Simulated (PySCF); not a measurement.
Two-dimensional NMR puzzle

Compound of formula C4H12O2Si2. Correlations simulated from computed shifts and the bond graph:

HSQC (one-bond C–H):
```
  δH    δC
4.18  69.3
4.17  76.3
3.25  62.6
3.16  69.3
3.13  76.3
0.94  11.3
0.62  11.3
```

COSY cross peaks (H two or three bonds apart, from the bond graph; peaks can be absent where the dihedral angle is near 90°):
```
  δH    δH
4.47  4.00
4.47  3.25
4.47  0.94
4.47  0.62
4.18  3.16
4.18  0.94
4.18  0.62
4.17  3.25
4.17  3.13
4.00  3.25
4.00  0.94
4.00  0.62
3.25  3.13
3.16  0.94
3.16  0.62
0.94  0.62
```

HMBC (two and three bonds, from the bond graph):
```
  δH                      δC
4.83                    62.6
4.47  76.3, 69.3, 62.6, 11.3
4.18              76.3, 11.3
4.17              69.3, 62.6
4.00  76.3, 69.3, 62.6, 11.3
3.25              76.3, 11.3
3.16              76.3, 11.3
3.13              69.3, 62.6
0.94              69.3, 62.6
0.62              69.3, 62.6
```

Theoretical values (PySCF 2.14.0 with density-fitted response routines): geometry: PBE0-D3(BJ)/def2-SVP, σ from GIAO-PBE0/pcSseg-1. A single conformation, isolated molecule, no relativistic terms, fast rotation and ring inversion assumed for equivalent nuclei.

Chemical shifts δ = σref − σ; 1H (σ = 31.27 ppm), 13C (σ = 184.41 ppm) against TMS, all at this level.

Exchangeable hydrogens are left out of these lists.

Work out the connectivity.

Answers

`[SiH3]O[C@H]1COCC[SiH2]1`.

Mapped SMILES: `[SiH3:1][O:2][C@H:3]1[CH2:4][O:5][CH2:6][CH2:7][SiH2:8]1`; H(Xn) means a hydrogen on atom n. Ha(C4), Ha(C6), Ha(C7), Ha(Si8) are cis to O2 on the ring; Hb(C4), Hb(C6), Hb(C7), Hb(Si8) are trans to O2 on the ring.

1. δC 76.3 is C4, an sp3 CH2 bonded to O (δH 4.17, 3.13).
2. δC 69.3 is C6, an sp3 CH2 bonded to O (δH 4.18, 3.16).
3. δC 62.6 is C3, an sp3 CH bonded to O and Si (δH 3.25).
4. δC 11.3 is C7, an sp3 CH2 bonded to Si (δH 0.62, 0.94).
5. COSY links 4.47–4.00, 4.47–3.25, 4.47–0.94, 4.47–0.62, 4.18–3.16, 4.18–0.94.

The data come from this structure; uniqueness wasn't tested.

Shifts are as computed. Against solution values, carbons near 30 ppm lie about +2 ppm off and those near 130 ppm about +5 ppm. Of 1211 compounds with measured shifts, 218 miss one by over three times the rms of a fit or turn the order of signals round; such compounds aren't used in these exercises.

Timing: the PBE0/pcSseg-1 NMR shielding run behind this (20 atoms in its input) took 91 s on one thread of Arm Neoverse N1, with a peak memory of 0.98 GiB. The host was shared, so the time is rough.
